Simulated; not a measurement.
Reactions of `CB(S)CCl`.

Calculated with an electronic-structure code (gas phase, PBE0-D4/def2-TZVP geometries, no zero-point term in ΔE). CBS: MP2 limit from def2 TZ/QZ plus the TZ coupled-cluster correction, frozen cores. This one scheme is used for every species. Elements past krypton have def2 core potentials. For In outer-core shells are correlated without core-valence functions, which leaves a few kJ/mol of doubt a bond. One conformer a species, not always the lowest. Close contacts that the SMILES don't draw, and that count in the energies: Cl···B 2.32 Å in `CB([SiH3])CCl`.

Question: Order these by ΔE at CCSD(T)/CBS, lowest first. (Estimate.)
A. `CB(S)CCl` + CH₃OH → `COB(C)S` + `CCl`
B. `CB(S)CCl` + H–F → `CB(S)CF` + HCl
C. `CB(S)CCl` + `[SiH3][In]([Cl])[Cl]` → `CB([SiH3])CCl` + `[SH][In]([Cl])[Cl]`
D. `CB(S)CCl` + H₂S → `CB(S)S` + `CCl`
E. `CB(S)CCl` + H₂ → `CB(C)S` + HCl
F. `CB(S)CCl` + NH₃ → `CB(N)CCl` + H₂S
G. `CB(S)CCl` + SiH₄ → `CB([SiH3])CCl` + H₂S
H. `CB(S)CCl` + `C1=CN1` → `ClCC1=CN1` + `CBS`

Answer: A (-1.24 eV), E (-0.86 eV), D (-0.65 eV), F (-0.37 eV), H (+0.27 eV), B (+0.43 eV), C (+0.75 eV), G (+1.17 eV).

Largest T1 diagnostic: 0.013, for `CB(S)S`.

Wall-clock times of runs on species here (2 to 13 atoms): PBE0-D4/def2-TZVP relaxation (20 runs), 0.15 s to 3.4 min each; PBE0-D4/def2-TZVP vibrational analysis (15 runs), 0.15 s to 4 min each. They ran on 2 to 4 threads of various AMD EPYC, Arm Neoverse and Intel Xeon processors (where recorded). Some hosts were shared with other jobs. The program was a development build.
